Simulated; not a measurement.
Mn+, 24 electrons, occupied as [Ar] 3d5 4s1 (the NIST ground configuration).

Calculated with a radial shooting solver on a logarithmic mesh with Libxc functionals: scalar-relativistic Kohn-Sham, PBEsol, spin-polarised, spherical densities, finite nucleus; open shells are filled with parallel spins first; Fermi nuclear charge, rms radius 3.7057 fm.

Energy parts (eV):
part                      energy
total                 -31486.323
kinetic                31830.983
electron-nucleus      -75018.185
Hartree                13085.469
exchange-correlation   -1384.590

Orbitals (lengths in bohr, moments of r in powers of bohr; <r^-3> diverges for s and p1/2):
orbital  occ.  eigenvalue (eV)      <r>  <r^-3>       <r^4>
1s up       1        -6429.747  0.06095       -  0.00006417
1s down     1        -6429.714  0.06095       -  0.00006417
2s up       1        -751.0902   0.2799       -     0.01500
2s down     1        -748.9020   0.2794       -     0.01486
2p up       3        -637.5140   0.2475   417.1     0.01160
2p down     3        -635.8393   0.2469   418.8     0.01146
3s up       1         -95.3457   0.8523       -       1.145
3s down     1         -90.1140   0.8546       -       1.160
3p up       3         -64.1912   0.9045   51.50       1.641
3p down     3         -59.0135   0.9086   50.76       1.685
3d up       5         -16.3749    1.170   4.155       8.355
3d down     0         -11.4192    1.223   3.960       10.99
4s up       1         -12.6478    2.728       -       114.7

The highest occupied level is 4s up at -12.648 eV. The electron density at the nucleus is 1.323e+04 e/bohr^3 (large components only). Spin moment in Bohr magnetons: 6.

Cost: the run behind this took 0.13 s (wall time) on one thread (processor not recorded).
